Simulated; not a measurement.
Question: These are the eigenvalues of the occupied orbitals of an atom or ion with whole-number occupations (hartree). Method: non-relativistic Kohn-Sham, LDA (Slater exchange, Perdew-Wang correlation), spin-unpolarised, spherical densities, point nucleus; computed with a radial shooting solver on a logarithmic mesh with Libxc functionals.

| orbital | eigenvalue |
|---|---|
| 1s | -4216.905 |
| 2s | -748.9392 |
| 2p | -726.6369 |
| 3s | -199.8816 |
| 3p | -188.7876 |
| 3d | -167.9905 |
| 4s | -59.06913 |
| 4p | -53.82804 |
| 4d | -44.00686 |
| 4f | -30.31067 |
| 5s | -20.04102 |
| 5p | -17.88271 |
| 5d | -14.01814 |
| 5f | -9.24928 |
| 6s | -9.05038 |
| 6p | -8.21273 |

Which element is it, and in what charge state? The configuration may be excited.

Answer: Z = 98, californium, charge +14: Cf14+ in [Hg] 5f3 6p1. The list shows which subshells hold electrons but not how many an open one holds; the 1s level, -4216.9 hartree, gives Z - s = 91.8 by -(Z - s)^2/2, which with screening narrows Z to a few neighbours, and the depths of the outer levels then fix element, charge and occupations together.

Cost: the run behind this needed 0.14 s (wall time) on one thread (processor not recorded).
